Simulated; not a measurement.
Mt I, configuration [Rn] 5f14 6d8 7s1 (a chosen configuration; the ground configuration is not known).

Method: scalar-relativistic Kohn-Sham, PBE, spin-polarised, spherical densities, finite nucleus; open shells are filled with parallel spins first (spin-orbit coupling, left out, can overturn this in heavy ions); Fermi nuclear charge, rms radius 6.02 fm (estimated from 0.836 A^(1/3) + 0.57 fm); computed with a radial shooting solver on a logarithmic mesh with Libxc functionals.

Energy parts (hartree):
| part | energy |
|---|---|
| total | -43589.2807 |
| kinetic | 56377.4120 |
| electron-nucleus | -114999.5131 |
| Hartree | 15680.6102 |
| exchange-correlation | -647.7898 |

Orbitals (lengths in bohr, moments of r in powers of bohr; <r^-3> diverges for s and p1/2; r(90%) holds 90 % of the orbital's charge):
\begin{tabular}{lrrrrr}
orbital & occ. & eigenvalue (hartree) & <r^-3> & r(90%) & <r^2> \\ \hline
1s up & 1 & -6558.605 & - & 0.0196 & 0.0001548 \\
1s down & 1 & -6558.604 & - & 0.0196 & 0.0001548 \\
2s up & 1 & -1317.152 & - & 0.0685 & 0.002259 \\
2s down & 1 & -1317.150 & - & 0.0685 & 0.002259 \\
2p up & 3 & -1008.871 & 101800 & 0.0708 & 0.002286 \\
2p down & 3 & -1008.869 & 101800 & 0.0708 & 0.002286 \\
3s up & 1 & -350.0666 & - & 0.167 & 0.01464 \\
3s down & 1 & -350.0657 & - & 0.167 & 0.01464 \\
3p up & 3 & -267.4584 & 26480 & 0.182 & 0.01721 \\
3p down & 3 & -267.4575 & 26480 & 0.182 & 0.01721 \\
3d up & 5 & -214.2709 & 2420 & 0.173 & 0.01464 \\
3d down & 5 & -214.2693 & 2420 & 0.173 & 0.01464 \\
4s up & 1 & -98.17807 & - & 0.344 & 0.06555 \\
4s down & 1 & -98.17617 & - & 0.344 & 0.06555 \\
4p up & 3 & -71.41299 & 7588 & 0.386 & 0.08171 \\
4p down & 3 & -71.41122 & 7588 & 0.386 & 0.08170 \\
4d up & 5 & -51.15672 & 651.5 & 0.408 & 0.08812 \\
4d down & 5 & -51.15463 & 651.5 & 0.408 & 0.08812 \\
4f up & 7 & -31.91657 & 152.6 & 0.402 & 0.08039 \\
4f down & 7 & -31.91458 & 152.6 & 0.402 & 0.08038 \\
5s up & 1 & -24.52938 & - & 0.673 & 0.2561 \\
5s down & 1 & -24.52506 & - & 0.673 & 0.2561 \\
5p up & 3 & -15.70651 & 2114 & 0.780 & 0.3404 \\
5p down & 3 & -15.70265 & 2113 & 0.780 & 0.3404 \\
5d up & 5 & -8.44226 & 158.1 & 0.902 & 0.4426 \\
5d down & 5 & -8.43828 & 158.1 & 0.901 & 0.4424 \\
6s up & 1 & -4.06638 & - & 1.41 & 1.117 \\
6s down & 1 & -4.04982 & - & 1.41 & 1.111 \\
6p up & 3 & -1.82420 & 381.0 & 1.82 & 1.799 \\
6p down & 3 & -1.79092 & 386.7 & 1.80 & 1.780 \\
5f up & 7 & -1.78398 & 25.23 & 1.18 & 0.7076 \\
5f down & 7 & -1.77575 & 25.31 & 1.18 & 0.7031 \\
7s up & 1 & -0.30177 & - & 3.98 & 8.319 \\
7s down & 0 & -0.24833 & - & 4.15 & 8.875 \\
6d up & 5 & -0.20770 & 13.09 & 3.16 & 4.894 \\
6d down & 3 & -0.15432 & 13.23 & 3.24 & 5.081 \\
7p up & 0 & -0.04339 & 17.28 & 7.51 & 27.44 \\
\end{tabular}

The highest occupied level is 6d down at -4.199 eV. The configuration is held as typed, so some empty levels lie below it. The spin density at the nucleus is 1044 e/bohr^3 (1s 3, 2s -3, 3s 2, 4s 2, 5s 1, 6s -61, 7s 1100). Spin moment in Bohr magnetons: 3. The density falls to 0.001 e/bohr^3 at r = 4.51 bohr. The electron density at the nucleus is 3.075e+07 e/bohr^3 (large components only).

The calculation behind this took 0.5 s (wall time) on one thread (processor not recorded).
